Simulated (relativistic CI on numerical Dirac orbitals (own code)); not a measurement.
# Line list: Electric-dipole lines, Db50+

Calculated at this level of theory: Dirac-Coulomb-Breit CI, KLI orbitals optimised for each configuration, model QED, unscaled Slater integrals (own radial code, finite nucleus).

Configurations in the expansion (outside the closed core [Ar] 3d10): 4s2 4p6 4d10 4f9, 4s2 4p6 4d9 4f10, 4s2 4p6 4d8 4f11, 4s2 4p6 4d10 4f8 5s, 4s2 4p5 4d10 4f10, 4s2 4p6 4d10 4f7 5s2, 4s2 4p6 4d10 4f8 5p, 4s2 4p6 4d10 4f8 5d, 4s 4p6 4d10 4f10, 4p6 4d10 4f11, 4s 4p5 4d10 4f11, 4p6 4d10 4f9 5s2. Levels of other configurations are missing.

```
λ vac (nm)                           Lower                              Upper   A (s⁻¹)  log gf  S velocity/length
    2.5926    4s2 4p6 4d10 4f9 4F°_9/2 [2]      4s2 4p6 4d9 4f10 2F_7/2 [353]  1.01e+12   -0.09               0.95
    2.6055   4s2 4p6 4d10 4f9 4G°_11/2 [3]      4s2 4p6 4d9 4f10 4F_9/2 [350]  1.58e+12    0.21               0.92
    2.6067   4s2 4p6 4d10 4f9 4I°_15/2 [1]     4s2 4p6 4d9 4f10 4H_13/2 [304]  6.20e+12    0.95               0.86
    2.6096   4s2 4p6 4d10 4f9 4G°_11/2 [3]      4s2 4p6 4d9 4f10 4F_9/2 [342]  8.53e+11   -0.06               0.88
    2.6137   4s2 4p6 4d10 4f9 4G°_11/2 [3]      4s2 4p6 4d9 4f10 4F_9/2 [337]  3.06e+12    0.50               0.91
    2.6215    4s2 4p6 4d10 4f9 2D°_5/2 [5]      4s2 4p6 4d9 4f10 2D_5/2 [380]  2.46e+12    0.18               1.06
    2.6360    4s2 4p6 4d10 4f9 2F°_7/2 [6]      4s2 4p6 4d9 4f10 2D_5/2 [380]  3.67e+12    0.36               0.96
    2.6409    4s2 4p6 4d10 4f9 4F°_9/2 [2]      4s2 4p6 4d9 4f10 4D_7/2 [292]  3.25e+12    0.43               0.92
    2.6629    4s2 4p6 4d10 4f9 2F°_7/2 [6]      4s2 4p6 4d9 4f10 2F_7/2 [353]  2.73e+12    0.37               1.04
    2.6650    4s2 4p6 4d10 4f9 2D°_5/2 [5]      4s2 4p6 4d9 4f10 2D_5/2 [329]  1.64e+12    0.02               1.00
    2.6731   4s2 4p6 4d10 4f9 4I°_15/2 [1]     4s2 4p6 4d9 4f10 4I_15/2 [245]  3.40e+12    0.77               1.01
    2.6743   4s2 4p6 4d10 4f9 4G°_11/2 [3]     4s2 4p6 4d9 4f10 4G_11/2 [272]  1.56e+12    0.30               0.99
    2.6864   4s2 4p6 4d10 4f9 4G°_11/2 [3]  4s2 4p6 4d10 4f8 5s 8F_11/2 [265]  6.67e+11   -0.06               1.01
    2.6868   4s2 4p6 4d10 4f9 4G°_11/2 [3]     4s2 4p6 4d9 4f10 4G_11/2 [264]  1.20e+12    0.19               1.01
    2.6881   4s2 4p6 4d10 4f9 4I°_15/2 [1]     4s2 4p6 4d9 4f10 6H_15/2 [240]  6.64e+11    0.06               1.02
    2.6947   4s2 4p6 4d10 4f9 4I°_15/2 [1]     4s2 4p6 4d9 4f10 6I_15/2 [236]  5.56e+11   -0.01               1.03
    2.6999    4s2 4p6 4d10 4f9 2P°_3/2 [4]      4s2 4p6 4d9 4f10 2D_3/2 [260]  2.80e+12    0.09               0.97
    2.7031    4s2 4p6 4d10 4f9 4F°_9/2 [2]      4s2 4p6 4d9 4f10 4F_9/2 [243]  2.10e+12    0.36               0.97
    2.7109    4s2 4p6 4d10 4f9 2P°_3/2 [4]      4s2 4p6 4d9 4f10 2D_5/2 [253]  3.16e+12    0.32               1.05
    2.7146   4s2 4p6 4d10 4f9 6F°_11/2 [9]     4s2 4p6 4d9 4f10 4G_11/2 [364]  2.25e+12    0.48               0.98
    2.7219  4s2 4p6 4d10 4f9 4M°_21/2 [14]     4s2 4p6 4d9 4f10 4M_21/2 [375]  3.68e+12    0.95               0.97
    2.7240   4s2 4p6 4d10 4f9 6H°_13/2 [7]     4s2 4p6 4d9 4f10 6H_13/2 [328]  2.36e+12    0.57               1.02
    2.7379   4s2 4p6 4d10 4f9 6H°_15/2 [8]     4s2 4p6 4d9 4f10 4I_15/2 [323]  1.94e+12    0.54               1.01
    2.7428   4s2 4p6 4d10 4f9 4G°_11/2 [3]     4s2 4p6 4d9 4f10 4H_13/2 [232]  9.88e+11    0.19               1.12
    2.7578    4s2 4p6 4d10 4f9 2D°_5/2 [5]      4s2 4p6 4d9 4f10 2F_7/2 [246]  1.16e+12    0.03               1.05
    2.7653  4s2 4p6 4d10 4f9 4L°_19/2 [15]     4s2 4p6 4d9 4f10 4L_19/2 [332]  1.36e+12    0.49               1.00
    2.7653    4s2 4p6 4d10 4f9 4F°_9/2 [2]     4s2 4p6 4d9 4f10 4G_11/2 [224]  1.15e+12    0.20               1.09
    2.7663  4s2 4p6 4d10 4f9 4K°_17/2 [12]     4s2 4p6 4d9 4f10 4K_17/2 [321]  1.52e+12    0.50               1.01
    2.7773   4s2 4p6 4d10 4f9 4G°_11/2 [3]     4s2 4p6 4d9 4f10 4G_11/2 [224]  6.25e+11   -0.06               0.97
    2.8444   4s2 4p6 4d10 4f9 4I°_15/2 [1]     4s2 4p6 4d9 4f10 4K_17/2 [205]  1.04e+12    0.36               1.17
```

Terms are leading LS components. Brackets give the number of a level in order of energy, since labels repeat. The list gives strong lines, with weight on those to low levels, among the lowest 400 of 9660 levels, so that lines to higher ones, which can be the strongest, are missing. Levels whose partners in the same complex of configurations lie outside the list can be far off, and so can their lines. Rates are taken at the computed energies, electric ones in the length gauge. A velocity-to-length ratio far from 1 marks an uncertain rate.

At this charge energies of transitions that change n are usually good to better than 1 %, and those within a shell (Δn = 0) to a few per cent.

LS names give the leading component of a level, which can be under half, so a name can repeat, a term be missing and a line seem to break the LS rules.

Time and hardware: the run behind this needed 21 s of wall time on one thread (processor not recorded).
